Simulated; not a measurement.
Reactions of `[SiH3]C[SeH]`.

Gas-phase electronic energies from the program, PBE0-D4/def2-TZVP geometries. CBS: MP2 limit from def2 TZ/QZ plus the TZ coupled-cluster correction, frozen cores. This one scheme is used for every species, atoms too. Open shells (•) are unrestricted, without spin–orbit coupling. Spin–orbit coupling would lower the free atoms: a little for C, Si; clearly for Se. Bonds to Ga, Se are less sure, by a few kJ/mol each and by 10 to 20 or more in all where they break to atoms, as the def2 sets lack core-valence functions. Scalar relativity is left out up to krypton. Each species was taken in one conformer, which may not be the lowest.

| reaction | HF/CBS(def2) (eV) | MP2/CBS(def2) (eV) | CCSD(T)/CBS(def2) (eV) |
| --- | --- | --- | --- |
| `[SiH3]C[SeH]` + `CB(O)[SiH3]` → `CB(O)[SiH2][SiH3]` + `C[SeH]` | -0.06 | -0.04 | -0.10 |
| `[SiH3]C[SeH]` + `C=CCN` → `C=C([SeH])CN` + `C[SiH3]` | -0.11 | -0.34 | -0.27 |
| `[SiH3]C[SeH]` + `C1CO1` → `[SeH]C1CO1` + `C[SiH3]` | -0.02 | -0.04 | -0.04 |
| `[SiH3]C[SeH]` → C• + 6 H• + Se• + Si• | 21.46 | 28.95 | 29.03 |
| `[SiH3]C[SeH]` → `[CH2][SiH3]`• + `[SeH]`• | 1.48 | 3.26 | 3.03 |
| `[SiH3]C[SeH]` + `[Cl][GaH][Cl]` → `[Cl][Ga]([Cl])[SeH]` + `C[SiH3]` | -1.62 | -1.61 | -1.57 |
| `[SiH3]C[SeH]` + `OB(O)O` → `OB(O)O[SiH3]` + `C[SeH]` | -1.20 | -0.93 | -0.93 |
| `[SiH3]C[SeH]` + `OB[SiH3]` → `[SiH3]BOC[SiH3]` + H₂Se | 0.61 | 0.76 | 0.65 |
| `[SiH3]C[SeH]` + `[F][AlH][SH]` → `[F][AlH][S][SiH3]` + `C[SeH]` | -0.69 | -0.67 | -0.64 |
| `[SiH3]C[SeH]` + `OC1CC1` → `OC1([SeH])CC1` + `C[SiH3]` | -0.09 | -0.21 | -0.18 |

Largest T1 diagnostic: 0.015, for `[SiH3]BOC[SiH3]`.

Wall-clock times of runs on species here (2 to 14 atoms): PBE0-D4/def2-TZVP relaxation (22 runs), 2.9 to 99 s each; PBE0-D4/def2-TZVP vibrational analysis (17 runs), 4.5 s to 3.1 min each. They ran on 2 to 4 threads of various AMD EPYC, Arm Neoverse and Intel Xeon processors (where recorded). Some hosts were shared with other jobs. The program was a development build.
